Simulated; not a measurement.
The numbers below are computed, except where a source is named.
Po11+, 73 electrons, occupied as [Xe] 4f14 5d5 (the NIST ground configuration). Level of theory: Dirac Kohn-Sham, exchange-only PBE, spin-unpolarised, spherical densities, finite nucleus; open shells fill j = l - 1/2 first; Fermi nuclear charge, rms radius 5.5628 fm (a radial shooting solver on a logarithmic mesh with Libxc functionals).

Unscreened Slater integrals over Kohn-Sham orbitals (cm^-1). Large and small components are both included.

\begin{tabular}{lr}
integral & value \\ \hline
F0(5d5/2,5d5/2) & 188930 \\
F2(5d5/2,5d5/2) & 101350 \\
F4(5d5/2,5d5/2) & 69287 \\
F0(5d5/2,5d3/2) & 191020 \\
F2(5d5/2,5d3/2) & 102350 \\
G2(5d5/2,5d3/2) & 102150 \\
G4(5d5/2,5d3/2) & 69837 \\
F0(5d5/2,5p3/2) & 201550 \\
F2(5d5/2,5p3/2) & 106530 \\
G1(5d5/2,5p3/2) & 133080 \\
G3(5d5/2,5p3/2) & 84223 \\
F0(5d5/2,5p1/2) & 207800 \\
G3(5d5/2,5p1/2) & 78775 \\
F0(5d3/2,5d3/2) & 193200 \\
F2(5d3/2,5d3/2) & 103540 \\
F0(5d3/2,5p3/2) & 204250 \\
F2(5d3/2,5p3/2) & 108610 \\
G1(5d3/2,5p3/2) & 136940 \\
G3(5d3/2,5p3/2) & 86689 \\
F0(5d3/2,5p1/2) & 210870 \\
G1(5d3/2,5p1/2) & 130450 \\
F0(5p3/2,5p3/2) & 218020 \\
F2(5p3/2,5p3/2) & 118380 \\
F0(5p3/2,5p1/2) & 226620 \\
G2(5p3/2,5p1/2) & 118790 \\
F0(5p1/2,5p1/2) & 236900 \\
\end{tabular}

Timing: the run behind this took 0.14 s (wall time) on one thread (processor not recorded).
